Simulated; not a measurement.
Reactions of `[OH][Ga]([Cl])[O][SiH3]`.

Program: an electronic-structure code. Geometries: PBE0-D4/def2-TZVP. ΔE: electronic, gas phase. CCSD(T)/CBS is the MP2 limit (def2-TZVPP, def2-QZVPP) plus CCSD(T) − MP2 in def2-TZVPP, frozen cores. This one scheme is used for every species. Elements past krypton have def2 core potentials. For Br, Ga, Hf outer-core shells are correlated without core-valence functions, which leaves a few kJ/mol of doubt a bond. Scalar relativity is left out up to krypton. Each species was taken in one conformer, which may not be the lowest.

Task: Order these by ΔE at CCSD(T)/CBS, lowest first. (Best estimate.)
A. `[OH][Ga]([Cl])[O][SiH3]` + NH₃ → `[NH2][Ga]([Cl])[O][SiH3]` + H₂O
B. `[OH][Ga]([Cl])[O][SiH3]` + HBr → `[OH][Ga]([Br])[O][SiH3]` + HCl
C. `[OH][Ga]([Cl])[O][SiH3]` + `COC(C)=O` → `CC(=O)O[SiH3]` + `C[O][Ga]([OH])[Cl]`
D. `[OH][Ga]([Cl])[O][SiH3]` + H₂S → `[OH][Ga]([SH])[O][SiH3]` + HCl
E. `[OH][Ga]([Cl])[O][SiH3]` + `CO[SiH](Cl)O[SiH3]` → `[SiH3]O[SiH](Cl)O[SiH3]` + `C[O][Ga]([OH])[Cl]`
F. `[OH][Ga]([Cl])[O][SiH3]` + `[NH2][Hf]([F])([Cl])[Cl]` → `[NH2][Ga]([Cl])[O][SiH3]` + `[OH][Hf]([F])([Cl])[Cl]`

Result: F (-0.60 eV), B (-0.13 eV), E (-0.01 eV), A (+0.07 eV), D (+0.22 eV), C (+0.37 eV).

Largest T1 diagnostic: 0.015, for `[OH][Hf]([F])([Cl])[Cl]`.

Wall times of runs on species here: PBE0-D4/def2-TZVP vibrational analysis (12 runs), 0.8 s to 3 min each. They ran on 2 to 4 threads of various AMD EPYC, Arm Neoverse and Intel Xeon processors (where recorded), plus one NVIDIA H100 GPU for 2 of the runs. Some shared hosts and GPUs; development build.
